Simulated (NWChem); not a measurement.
System: CH3ClN2OSi; SMILES N[Si@]1(Cl)N=CO1

The following NWChem deck was run.

```
start job
memory heap 200 mb stack 900 mb global 1100 mb
geometry units angstroms noautosym nocenter noautoz
  N     -1.955360     0.208197    -0.166194
  Si    -0.295992    -0.066926    -0.120127
  Cl     0.645175     1.744329    -0.085165
  N      0.394732    -1.382291    -1.075825
  C      0.739004    -1.845525     0.072595
  O      0.372658    -1.095609     1.143665
  H     -2.376982     1.096779     0.071060
  H     -2.625105    -0.527669    -0.354188
  H      1.292023    -2.774628     0.282214
end
basis spherical
  * library 6-31g*
end
dft
  xc b3lyp
  iterations 150
end
property
  shielding
end
task dft property
```

The geometry was optimised at PBE0/def2-SVP.

GIAO values for the isolated, static molecule; σ is the absolute isotropic shielding, δ = σ(reference) − σ with the isolated reference molecule computed at the same levels (13C: tetramethylsilane, 1H: tetramethylsilane, 15N: ammonia, 17O: water, 29Si: tetramethylsilane).

Atoms are numbered as in the input.

**Question.** What results follow from this input? (B3LYP/6-31G* (spherical d), GIAO.) Quantities: δ N1 (ppm); δ Si2 (ppm); δ N4 (ppm); δ C5 (ppm); δ O6 (ppm); δ H7 (ppm); δ H9 (ppm).

**Answer.** 
| Quantity | Value |
|---|---|
| δ N1 (ppm) | 30.1 |
| δ Si2 (ppm) | 5.2 |
| δ N4 (ppm) | 244.9 |
| δ C5 (ppm) | 164.3 |
| δ O6 (ppm) | 241.2 |
| δ H7 (ppm) | 1.17 |
| δ H9 (ppm) | 7.83 |
